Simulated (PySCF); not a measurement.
What settings do to a single point of [Pb(OH)3]−

The sound run of [Pb(OH)3]− (singlet) uses PySCF 2.14.0, RKS r2SCAN, Pb def2-SVP with ECP60, O def2-SVP, H def2-SVP; non-relativistic Hamiltonian with scalar-relativistic core potentials where named; density fitting; no spin-orbit coupling, grid (50, 194), threshold 1e-8 Eh and 55 cycles, at the relaxed geometry:

```xyz
7

Pb    0.0000    0.0002   -0.2427
O     1.7374   -0.2288    1.0889
H     1.4638    0.4773    1.6999
O    -0.6713    1.6178    1.0903
H    -1.1463    1.0271    1.7004
O    -1.0661   -1.3915    1.0881
H    -0.3174   -1.5082    1.6985
```

There Pb1 has a Mulliken charge of 0.45 e and the dipole about the centre of mass is 3.22 D. Each run below changes one thing and starts from free metal ions and neutral atoms unless it says otherwise; with 55 cycles, smearing, a level shift and second-order steps follow where DIIS fails, and their cycles count. Energy shifts count from the sound run.

```json
{"change": "threshold 0.0001", "outcome": "converged", "cycles": "8", "energy shift (eV)": "0.0004", "largest force component (eV/Å)": "0.02", "charge on Pb1 (e)": "0.45", "dipole about the centre of mass (D)": "3.23"}
{"change": "start from a density of up to 30 smeared cycles (not counted)", "outcome": "converged", "cycles": "7", "energy shift (eV)": "0.0000", "largest force component (eV/Å)": "0.01", "charge on Pb1 (e)": "0.45", "dipole about the centre of mass (D)": "3.23"}
{"change": "cycle limit 3", "outcome": "not converged", "cycles": "3", "energy shift (eV)": "–", "largest force component (eV/Å)": "–", "charge on Pb1 (e)": "–", "dipole about the centre of mass (D)": "–"}
```

Task: One further run converged with energy shift (eV) 38.02, largest force component (eV/Å) 123.84, charge on Pb1 (e) 0.88, dipole about the centre of mass (D) 4.97. Which change was it?
A. all coordinates × 1.12
B. grid (40, 110)
C. H7 put 0.8 Å from Pb1, limit 84 cycles

Result: C.

Task: And the other changes listed?

Result: 
| change | outcome | cycles | energy shift (eV) | largest force component (eV/Å) | charge on Pb1 (e) | dipole about the centre of mass (D) |
| --- | --- | --- | --- | --- | --- | --- |
| grid (40, 110) | converged | 11 | 0.0270 | 0.05 | 0.46 | 3.23 |
| all coordinates × 1.12 | converged | 12 | 1.74 | 3.94 | 0.43 | 5.05 |

Unsound on purpose, so not properties of the compound: H7 put 0.8 Å from Pb1, limit 84 cycles.

Forces carry noise of the integration grid, about 0.01 to 0.03 eV/Å.

No frequency check is given that shows the relaxed geometry to be a minimum.

Cost: 8 timed runs behind this (inputs of 7 atoms; 1 unconverged or failed) lasted 1 to 46 s of wall time each (median 3.9 s), on 2 threads of Arm Neoverse V1. The hosts were shared with other jobs, which can slow a run.
